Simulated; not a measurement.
Species: Hf4+. Configuration: [Xe] 4f14. Calculated with a radial shooting solver on a logarithmic mesh with Libxc functionals: scalar-relativistic Kohn-Sham, TASK exchange with Perdew-Wang LDA correlation, spin-polarised, spherical densities, finite nucleus; meta-GGA in the generalised Kohn-Sham scheme; Fermi nuclear charge, rms radius 5.347 fm.

Local quantities along the radius. ELF = 1/(1 + alpha^2) is the electron localisation function; alpha = (tau - tau_W)/tau_unif compares the Pauli kinetic energy density with that of the uniform gas (summed over spins). tau is taken from the large components.

```
   r/bohr * ELF (the largest magnitude, 0.999, reaches the edge; | marks zero)
 0.001054 |                                                      *
 0.001384 |                                                      *
 0.001831 |                                                      *
 0.002403 |                                                      *
 0.003179 |                                                      *
 0.004173 |                                                      *
 0.005521 |                                                      *
 0.007247 |                                                      *
 0.009589 |                                                     *
  0.01259 |                                                  *
  0.01652 |                                        *
  0.02186 |                       *
  0.02869 |                 *
  0.03796 |                          *
  0.04983 |                                      *
  0.06593 |                                      *
  0.08654 |                        *
   0.1145 |                   *
   0.1503 |                                  *
   0.1989 |                                      *
    0.261 |                 *
   0.3454 |                     *
   0.4533 |                                      *
   0.5998 |                                 *
   0.7873 |                   *
    1.042 |                        *
    1.367 |                                 *
    1.809 |                         *
    2.375 |     *
    3.142 *
    4.124 *
```

On this mesh the ELF has minima near r = 0.029, 0.100, 0.30, 0.90 bohr, which separate the shells, and maxima near 0.058 (0.74), 0.17 (0.72), 0.45 (0.70), 1.4 (0.61).

Cost: the calculation behind this took 0.41 s of wall time on one thread (processor not recorded).
